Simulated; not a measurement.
`[BH3-][P+](F)(F)F`. The species carries charge 0 and has multiplicity 1.

Z-matrix (Å, degrees):
```
B
P 1 1.835
H 1 1.207 2 102.9
H 1 1.207 2 102.9 3 -120.0
H 1 1.207 2 102.9 3 120.0
F 2 1.542 1 117.7 3 60.0
F 2 1.542 1 117.7 3 180.0
F 2 1.542 1 117.7 3 -60.0
```

Task: What are the harmonic wavenumbers in cm⁻¹ at PBE0-D4/def2-TZVP (finite differences of forces, unscaled)? (Best estimate.)

Result: the program gave: 175, 175, 188, 362, 362, 444, 637, 685, 685, 935, 959, 959, 1076, 1116, 1116, 2473, 2571, 2571.

Task: Is this a minimum?

Result: Yes, all 18 modes are real.

Task: Give the ideal-gas thermochemistry at 298.15 K and 1 bar (rigid rotor, harmonic oscillator; point group C3v, symmetry number 3).

Result: Zero-point energy 104.6 kJ/mol; H(298) − E = 123.3 kJ/mol; entropy 314.7 J/(mol·K), of which translation 166.5, rotation 99.6, vibration 48.6; G(298) − E = 29.4 kJ/mol.

Wall times of runs on this molecule (8 atoms): PBE0-D4/def2-TZVP relaxation, 12 s; PBE0-D4/def2-TZVP vibrational analysis, 59 s. They ran on 4 threads of Arm Neoverse V2. The hosts were shared with other jobs. The program was a development build.
